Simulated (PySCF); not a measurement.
Start geometry of `BCOB` (CH6B2O) from a GFN2-xTB structure with every atom displaced at random (by about 0.01 Å) (Å):
```
atom  x, y, z in Å
B1     1.676   -0.101    0.408
C2     0.420   -0.030   -0.574
O3    -0.708    0.727   -0.130
B4    -1.778    0.216    0.330
H5     2.605   -0.654    0.036
H6     1.606    0.436    1.450
H7     0.733    0.400   -1.539
H8     0.125   -1.052   -0.798
H9    -2.621    0.992    0.704
H10   -2.009   -0.957    0.386
```

What comes out of this run: PBE0-D3(BJ)/def2-SVP geometry optimisation, gas phase in PySCF?

```
atom  x, y, z in Å
B1     1.7097    0.1241    0.2492
C2     0.3805   -0.0424   -0.5405
O3    -0.7364    0.6688   -0.0479
B4    -1.8332    0.0740    0.4347
H5     2.6863   -0.4463   -0.1780
H6     1.7839    0.7895    1.2531
H7     0.5745    0.2817   -1.5832
H8     0.1579   -1.1277   -0.6252
H9    -2.7123    0.7939    0.8459
H10   -1.9158   -1.1398    0.4440
```

The energy falls by 0.248 eV over 6 energy and gradient evaluations, the largest force component goes from 0.0698 to 2.5e-04 Eh/bohr, and the atoms move by 0.102 Å rms after alignment. Among the bonds, O3–B4 and B1–H5 change most and about equally (+0.065 to +0.066 Å). Bonds longer at the end by more than 0.005 Å: 6 of 9; shorter: 2. Among the angles that change most is O3–B4–H10, from 125.0° to 120.1°. Among the dihedrals that turn most is B1–C2–O3–B4, from -103° to -115°. Rotational constants go from 23996, 4746, 4535 to 25491, 4607, 4466 MHz. The orientation of the end geometry is arbitrary; only internal coordinates are fixed.

The run used 86 basis functions and 38 SCF cycles in all. Hardware: Arm Neoverse V1, one thread (shared host). Cost: 13 s of wall time, 0.35 GiB resident at most.

No PBE0-D3(BJ)/def2-SVP frequencies stand behind this structure, so it isn't proved a minimum. The numbers are those of one conformer.
